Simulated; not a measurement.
**Nudged elastic band run: CH$_{6}$BFN**

The input (input.yaml):

```yaml
crystal:
  periodic: [false, false, false]
  atoms:
    - { symbol: B, position_ang: [-0.042149, -0.236917, -0.172649] }
    - { symbol: H, position_ang: [-0.070641, -0.725524, 0.920683] }
    - { symbol: C, position_ang: [1.343905, 0.05812, -0.885325] }
    - { symbol: H, position_ang: [1.935687, -0.852081, -0.965064] }
    - { symbol: H, position_ang: [1.246207, 0.48023, -1.882877] }
    - { symbol: H, position_ang: [1.936451, 0.750304, -0.28868] }
    - { symbol: "N", position_ang: [-1.266077, 0.055765, -0.773786] }
    - { symbol: H, position_ang: [-2.142906, -0.120016, -0.336598] }
    - { symbol: H, position_ang: [-1.348289, 0.459063, -1.681268] }
    - { symbol: F, position_ang: [-0.031986, 0.130954, 3.554765] }
magnetization:
  spin_polarized: true
  initial_magnetization: 1
basis:
  gaussian: { orbitals: "6-31G*" }
hamiltonian:
  xc: hf
neb:
  order_check: false
  images: 5
  f_tol: 0.05
  max_iterations: 60
  final_atoms:
    - { symbol: B, position_ang: [0.26668781, -0.02226007, -0.1771038] }
    - { symbol: H, position_ang: [-0.29002045, -0.39669635, 2.06889296] }
    - { symbol: C, position_ang: [1.49219184, 0.08639254, -1.16116728] }
    - { symbol: H, position_ang: [2.08022039, -0.82800246, -1.15059913] }
    - { symbol: H, position_ang: [1.19161301, 0.27886009, -2.19020823] }
    - { symbol: H, position_ang: [2.16197913, 0.88603799, -0.85430952] }
    - { symbol: "N", position_ang: [-1.07711468, 0.1100539, -0.46865671] }
    - { symbol: H, position_ang: [-1.78735019, 0.02667046, 0.22574562] }
    - { symbol: H, position_ang: [-1.42620028, 0.30068943, -1.38520858] }
    - { symbol: F, position_ang: [-1.05180459, -0.44184751, 2.58181567] }
  initial_path:
    images:
      - { positions_ang: [[-0.042149, -0.236917, -0.172649], [-0.070641, -0.725524, 0.920683], [1.343905, 0.05812, -0.885325], [1.935687, -0.852081, -0.965064], [1.246207, 0.48023, -1.882877], [1.936451, 0.750304, -0.28868], [-1.266077, 0.055765, -0.773786], [-2.142906, -0.120016, -0.336598], [-1.348289, 0.459063, -1.681268], [-0.031986, 0.130954, 3.554765]] }
      - { positions_ang: [[-0.02801617, -0.15920575, -0.11505717], [-0.04653517, -0.49282497, 1.09376589], [1.3576209, 0.04085902, -0.85727935], [1.86118773, -0.9139347, -0.97300232], [1.24703745, 0.49702418, -1.84524327], [2.00977292, 0.67785989, -0.2595948], [-1.29165621, 0.04113084, -0.7736541], [-2.099739, -0.34820696, -0.45357188], [-1.42910827, 0.58571324, -1.58359421], [-0.02036217, 0.07148321, 3.25643221]] }
      - { positions_ang: [[-0.01388334, -0.08149449, -0.05746533], [-0.02242933, -0.26012595, 1.26684878], [1.3713368, 0.02359803, -0.8292337], [1.78668846, -0.9757884, -0.98094064], [1.24786789, 0.51381836, -1.80760954], [2.08309484, 0.60541578, -0.23050959], [-1.31723542, 0.02649669, -0.77352221], [-2.05657201, -0.57639792, -0.57054577], [-1.50992754, 0.71236348, -1.48592041], [-0.00873834, 0.01201242, 2.95809941]] }
      - { positions_ang: [[0.00024949, -0.00378324, 0.0001265], [0.0016765, -0.02742692, 1.43993168], [1.38505269, 0.00633705, -0.80118806], [1.71218919, -1.03764211, -0.98887896], [1.24869834, 0.53061254, -1.76997581], [2.15641676, 0.53297168, -0.20142439], [-1.34281463, 0.01186253, -0.77339031], [-2.01340501, -0.80458888, -0.68751965], [-1.59074682, 0.83901371, -1.38824662], [0.00288549, -0.04745837, 2.65976662]] }
      - { positions_ang: [[0.08906226, -0.00994218, -0.05895027], [-0.09555582, -0.15051673, 1.64958544], [1.42076574, 0.03302221, -0.92118113], [1.83486626, -0.96776222, -1.04278568], [1.2296699, 0.44669506, -1.91005328], [2.15827088, 0.65066045, -0.41905277], [-1.25424798, 0.04459299, -0.67181244], [-1.93805341, -0.52750243, -0.38309789], [-1.53589797, 0.65957229, -1.38723394], [-0.34867787, -0.17892142, 2.63378297]] }
      - { positions_ang: [[0.17787504, -0.01610113, -0.11802703], [-0.19278813, -0.27360654, 1.8592392], [1.45647879, 0.05970738, -1.0411742], [1.95754332, -0.89788234, -1.09669241], [1.21064145, 0.36277757, -2.05013076], [2.16012501, 0.76834922, -0.63668114], [-1.16568133, 0.07732344, -0.57023457], [-1.8627018, -0.25041599, -0.07867614], [-1.48104912, 0.48013086, -1.38622126], [-0.70024123, -0.31038447, 2.60779932]] }
      - { positions_ang: [[0.26668781, -0.02226007, -0.1771038], [-0.29002045, -0.39669635, 2.06889296], [1.49219184, 0.08639254, -1.16116728], [2.08022039, -0.82800246, -1.15059913], [1.19161301, 0.27886009, -2.19020823], [2.16197913, 0.88603799, -0.85430952], [-1.07711468, 0.1100539, -0.46865671], [-1.78735019, 0.02667046, 0.22574562], [-1.42620028, 0.30068943, -1.38520858], [-1.05180459, -0.44184751, 2.58181567]] }
```

Run as:

```bash
$ dft run input.yaml --threads 1 --pin off --max-ram 2048MiB --backend cpu --events-out ev --progress --plain --runs-dir out
```

Output, in part (warnings, iteration lines, the closing report on the highest movable image, with atoms numbered from 0):

```
NEB end point (image 0): max|allowed force component| = 1.665e-2 eV/Å (the criterion of neb.relax_end_points is 1.000e-2)
NEB end point (image 6): max|allowed force component| = 9.299e-3 eV/Å (the criterion of neb.relax_end_points is 1.000e-2)
NEB iter   1: max|band force component| = 5.495e0 eV/Å  barrier→ = 2.2319 eV  barrier← = 2.3857 eV  Δτ_max = 0.1951 Å  (1147 SCF iters)
NEB iter   2: max|band force component| = 1.969e0 eV/Å  barrier→ = 1.4905 eV  barrier← = 1.6442 eV  Δτ_max = 0.1942 Å  (280 SCF iters)
NEB iter   3: max|band force component| = 3.420e0 eV/Å  barrier→ = 0.8527 eV  barrier← = 1.0064 eV  Δτ_max = 0.0997 Å  (251 SCF iters)
NEB iter   4: max|band force component| = 2.973e0 eV/Å  barrier→ = 0.7081 eV  barrier← = 0.8618 eV  Δτ_max = 0.1945 Å  (274 SCF iters)
NEB iter   5: max|band force component| = 1.550e0 eV/Å  barrier→ = 0.6224 eV  barrier← = 0.7761 eV  Δτ_max = 0.1989 Å  (252 SCF iters)
NEB iter   6: max|band force component| = 1.115e0 eV/Å  barrier→ = 0.2794 eV  barrier← = 0.4332 eV  Δτ_max = 0.1969 Å  (280 SCF iters)
NEB iter   7: max|band force component| = 9.308e-1 eV/Å  barrier→ = 0.1644 eV  barrier← = 0.3181 eV  Δτ_max = 0.2000 Å  (310 SCF iters)
NEB iter   8: max|band force component| = 4.839e0 eV/Å  barrier→ = 0.5344 eV  barrier← = 0.6882 eV  Δτ_max = 0.1000 Å  (244 SCF iters)
NEB iter   9: max|band force component| = 1.213e0 eV/Å  barrier→ = 0.1199 eV  barrier← = 0.2736 eV  Δτ_max = 0.2000 Å  (241 SCF iters)
NEB iter  10: max|band force component| = 2.886e0 eV/Å  barrier→ = 0.1341 eV  barrier← = 0.2878 eV  CI = image 3  Δτ_max = 0.2000 Å  (313 SCF iters)
NEB iter  11: max|band force component| = 1.356e0 eV/Å  barrier→ = 0.2090 eV  barrier← = 0.3627 eV  CI = image 3  Δτ_max = 0.2000 Å  (278 SCF iters)
NEB iter  12: max|band force component| = 1.592e0 eV/Å  barrier→ = 0.3931 eV  barrier← = 0.5469 eV  CI = image 3  Δτ_max = 0.1009 Å  (290 SCF iters)
NEB iter  13: max|band force component| = 1.827e0 eV/Å  barrier→ = 0.5434 eV  barrier← = 0.6971 eV  CI = image 3  Δτ_max = 0.2000 Å  (284 SCF iters)
NEB iter  14: max|band force component| = 3.126e0 eV/Å  barrier→ = 1.0087 eV  barrier← = 1.1624 eV  CI = image 3  Δτ_max = 0.1017 Å  (300 SCF iters)
NEB iter  15: max|band force component| = 1.880e0 eV/Å  barrier→ = 0.8406 eV  barrier← = 0.9943 eV  CI = image 3  Δτ_max = 0.1918 Å  (292 SCF iters)
NEB iter  16: max|band force component| = 3.178e-1 eV/Å  barrier→ = 0.7328 eV  barrier← = 0.8866 eV  CI = image 3  Δτ_max = 0.1832 Å  (293 SCF iters)
NEB iter  17: max|band force component| = 2.577e-1 eV/Å  barrier→ = 0.7228 eV  barrier← = 0.8765 eV  CI = image 3  Δτ_max = 0.2000 Å  (311 SCF iters)
NEB iter  18: max|band force component| = 7.293e-1 eV/Å  barrier→ = 0.7186 eV  barrier← = 0.8724 eV  CI = image 3  Δτ_max = 0.0996 Å  (305 SCF iters)
NEB iter  19: max|band force component| = 1.742e-1 eV/Å  barrier→ = 0.7124 eV  barrier← = 0.8662 eV  CI = image 3  Δτ_max = 0.0482 Å  (335 SCF iters)
NEB iter  20: max|band force component| = 1.697e-1 eV/Å  barrier→ = 0.7115 eV  barrier← = 0.8652 eV  CI = image 3  Δτ_max = 0.0782 Å  (264 SCF iters)
NEB iter  21: max|band force component| = 1.120e-1 eV/Å  barrier→ = 0.7101 eV  barrier← = 0.8639 eV  CI = image 3  Δτ_max = 0.2000 Å  (294 SCF iters)
NEB iter  22: max|band force component| = 5.644e-1 eV/Å  barrier→ = 0.7087 eV  barrier← = 0.8624 eV  CI = image 3  Δτ_max = 0.1003 Å  (339 SCF iters)
NEB iter  23: max|band force component| = 1.972e-1 eV/Å  barrier→ = 0.7080 eV  barrier← = 0.8617 eV  CI = image 3  Δτ_max = 0.0607 Å  (308 SCF iters)
NEB iter  24: max|band force component| = 1.258e-1 eV/Å  barrier→ = 0.7076 eV  barrier← = 0.8613 eV  CI = image 3  Δτ_max = 0.0630 Å  (296 SCF iters)
NEB iter  25: max|band force component| = 5.479e-2 eV/Å  barrier→ = 0.7074 eV  barrier← = 0.8611 eV  CI = image 3  Δτ_max = 0.0808 Å  (284 SCF iters)
NEB iter  26: max|band force component| = 1.724e-1 eV/Å  barrier→ = 0.7073 eV  barrier← = 0.8611 eV  CI = image 3  Δτ_max = 0.0413 Å  (321 SCF iters)
NEB iter  27: max|band force component| = 9.287e-2 eV/Å  barrier→ = 0.7073 eV  barrier← = 0.8610 eV  CI = image 3  Δτ_max = 0.0413 Å  (289 SCF iters)
NEB iter  28: max|band force component| = 4.964e-2 eV/Å  barrier→ = 0.7073 eV  barrier← = 0.8610 eV  CI = image 3  Δτ_max = 0.0000 Å  (1108 SCF iters)
Total energy: -5983.18380121 eV, -219.8779491470 hartree
Atom 0 at     0.017331    -0.051806    -0.080000 Å, force    -0.001372    -0.002000     0.006257 eV/Å
Atom 1 at     0.012585    -0.332640     1.222305 Å, force     0.003960     0.005803    -0.013990 eV/Å
Atom 2 at     1.395923     0.061798    -0.832199 Å, force     0.000034     0.001688    -0.001842 eV/Å
Atom 3 at     1.955733    -0.866609    -0.749975 Å, force    -0.000318    -0.000821     0.000010 eV/Å
Atom 4 at     1.282655     0.294690    -1.888354 Å, force     0.000715     0.000066     0.000167 eV/Å
Atom 5 at     2.013415     0.834856    -0.381205 Å, force     0.000046    -0.000885    -0.000008 eV/Å
Atom 6 at    -1.249070     0.115304    -0.603412 Å, force     0.000277    -0.001066     0.001273 eV/Å
Atom 7 at    -2.071978     0.032836    -0.047867 Å, force    -0.000231     0.000532    -0.001224 eV/Å
Atom 8 at    -1.424494     0.336915    -1.559694 Å, force     0.000268    -0.000264    -0.000032 eV/Å
Atom 9 at    -0.371899    -0.425446     2.409602 Å, force    -0.003379    -0.003052     0.009390 eV/Å
Dipole moment:    -0.175765     0.121801    -0.680578 e Å
```

The forces met the threshold. A structure lower than the first end lies on the path between it and the top, so the climb from that side starts below the end, which may itself be a saddle point or a shallow side well. A vibrational analysis at the climbing image gives one clearly imaginary mode, 2173i cm⁻¹: a first-order saddle point.

Final band (atoms are numbered from 1 in the order of the input):

| image | path coordinate (Å) | energy (eV) | B1–H2 (Å) | H2–F10 (Å) |
| --- | --- | --- | --- | --- |
| 0 | 0.00 | 0.00 | 1.20 | 2.77 |
| 1 | 1.01 | -0.01 | 1.20 | 2.80 |
| 2 | 2.03 | 0.01 | 1.20 | 2.38 |
| 3 | 3.04 | 0.71 | 1.33 | 1.25 |
| 4 | 3.66 | -0.07 | 1.98 | 0.93 |
| 5 | 4.27 | -0.14 | 2.28 | 0.92 |
| 6 | 4.89 | -0.15 | 2.34 | 0.92 |

Time of the run: 6.1 min on 1 thread of Arm Neoverse N1, on a shared host, peak memory 0.17 GiB.
